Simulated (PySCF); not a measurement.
**Au(CO)F: computed shieldings and shifts**

Au(CO)F, CAuFO, point group C∞v.

Bonds: Au1-C2 1.860 Å, Au1-F4 1.912 Å, C2-O3 1.133 Å.

GIAO calculations in PySCF 2.14.0 with density-fitted response routines on the PBE0-D3(BJ)/def2-SVP structure: isolated species, scalar relativity only through the core potential, equivalent atoms averaged; basis pcSseg-1 (def2-TZVP on Au).

Q: Give the isotropic shieldings (ppm) with B3LYP, PBE0.

A: 
| atoms | environment | B3LYP | PBE0 |
| --- | --- | --- | --- |
| F4 | fluorine bonded to Au | 366.1 | 378.9 |
| O3 | oxygen bonded to C | -24.1 | -23.7 |
| C2 | carbon bonded to Au, O | 5.7 | 9.4 |
| HOMO–LUMO gap (eV) | – | 6.34 | 6.78 |

Q: And the chemical shifts, against references computed in the same way?

A: 
```
atoms  nucleus, reference   B3LYP    PBE0
   F4          ¹⁹F, CFCl3  -194.2  -201.6
   O3            ¹⁷O, H2O   358.2   358.2
   C2            ¹³C, TMS   173.6   175.0
```

Q: Which part of the shielding of F4 depends on the functional?

A: Diamagnetic: B3LYP 475, PBE0 474 ppm; paramagnetic: B3LYP -109, PBE0 -96 ppm. The diamagnetic part, set mainly by inner electrons, hardly moves; the paramagnetic part goes with low-lying magnetically allowed excitations and carries the spread.

Au is described by an effective core potential, so it has no shielding of its own here; spin–orbit effects on the atoms bonded to it, which can be large, are absent, and the values of these neighbours are rough. Unscaled 19F shifts against computed CFCl3 carry errors that often reach 10 to 50 ppm. Unscaled 17O shifts of doubly bonded oxygen tend to come out too high, by tens of ppm or more. Experimental scales use liquid or dissolved standards, which lie at an offset from isolated H2O (liquid H2O: subtract about 36 ppm).

Wall-clock times with 4 atoms in the input: PBE0/pcSseg-1 Au:def2-TZVP NMR shielding, 5.3 s; B3LYP/pcSseg-1 Au:def2-TZVP NMR shielding, 6.1 s. They ran on one thread (processor not recorded). This isn't a like-for-like benchmark.
